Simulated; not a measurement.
All-electron atom: Dy58+ in [He] 2p4 3d2 (not the ground configuration). Method: scalar-relativistic Kohn-Sham, PBE, spin-polarised, spherical densities, finite nucleus; open shells are filled with parallel spins first (spin-orbit coupling, left out, can overturn this in heavy ions); Fermi nuclear charge, rms radius 5.2218 fm; computed with a radial shooting solver on a logarithmic mesh with Libxc functionals.

Normalised radial functions P(r) = r R(r), r in bohr:

| r | 1s down |
|---|---|
| 0.001585 | 2.0531 |
| 0.001952 | 2.4050 |
| 0.002422 | 2.8177 |
| 0.002982 | 3.2587 |
| 0.003672 | 3.7368 |
| 0.004521 | 4.2403 |
| 0.00561 | 4.7693 |
| 0.006908 | 5.2548 |
| 0.008505 | 5.6770 |
| 0.01056 | 5.9953 |
| 0.013 | 6.1289 |
| 0.016 | 6.0388 |
| 0.0197 | 5.6862 |
| 0.02445 | 5.0351 |
| 0.0301 | 4.1752 |
| 0.03706 | 3.1806 |
| 0.046 | 2.1465 |
| 0.05664 | 1.2891 |
| 0.06973 | 0.6606 |
| 0.08585 | 0.2785 |
| 0.1066 | 0.0880 |
| 0.1312 | 0.0215 |
| 0.1615 | 0.0036 |
| 0.2005 | 0.0004 |
| 0.2468 | 0.0000 |
| 0.3039 | 0.0000 |
| 0.3741 | 0.0000 |
| 0.4643 | 0.0000 |
| 0.5717 | 0.0000 |

1s down: eigenvalue -59363 eV, 0 radial nodes, <r> = 0.0211 bohr, 90 % of the charge inside 0.0381 bohr.

Time and hardware: the run behind this took 0.06 s of wall time on one thread (processor not recorded).
